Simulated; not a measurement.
Ideal-gas functions of Cl3FH2Si2 (`F[SiH2][Si](Cl)(Cl)Cl`) at 500 K and 1 bar, from a frequency run at PBE0-D4/def2-TZVP.

Molar mass 183.54 g/mol, point group Cs (symmetry number 1), electronic degeneracy 1, moments of inertia 406.789, 589.669, 601.541 u Å². Harmonic wavenumbers (cm⁻¹, unscaled): 41, 68, 98, 154, 174, 183, 242, 369, 498, 559, 595, 603, 725, 850, 896, 937, 2234, 2250.

Use S(trans) = R[1.5 ln M + 2.5 ln T − 1.1517]; rotational temperatures θ = 24.2544 K / I; S(rot) = R[ln(√π/σ · √(T³/θAθBθC)) + 1.5]; for each mode x = 1.438777 ν̃/T, S = R[x/(eˣ − 1) − ln(1 − e⁻ˣ)] and H = RT x/(eˣ − 1); 1 cm⁻¹ = 0.0119627 kJ/mol; R = 8.31446 J/(mol·K).

Problem. By hand: the entropy, in J/(mol·K).

Solution. Translation 184.6. Rotation: θ = 0.0596, 0.0411, 0.0403 K, giving 133.1. Vibration, mode by mode: 26.09, 21.89, 18.87, 15.15, 14.15, 13.74, 11.49, 8.20, 6.00, 5.20, 4.79, 4.70, 3.56, 2.68, 2.42, 2.20, 0.10, 0.10, in all 161.3. Electronic 0.0. Sum 479.0 J/(mol·K).

Problem. By hand: H − E and G − E in kJ/mol, counted from the electronic energy.

Solution. Zero-point energy ½ × 11476 × 0.0119627 = 68.6; thermal vibration 36.8; translation, rotation and pV give 4 RT = 16.6. H − E = 122.0 kJ/mol, and G − E = 122.0 − 500 × 479.0/1000 = -117.5 kJ/mol.

Vibration gives 34 % of the entropy, 66.8 J/(mol·K) of it from the modes under 150 cm⁻¹: soft modes count most, and the harmonic formula is weakest for them. The sum counts one conformer and one mirror image; others add a mixing term.

Wall-clock times of runs on this molecule (8 atoms): PBE0-D4/def2-TZVP relaxation, 43 s; PBE0-D4/def2-TZVP vibrational analysis, 3.3 min. They ran on 4 threads of AMD EPYC 7B13. The hosts were shared, so the times are rough. The program was a development build.
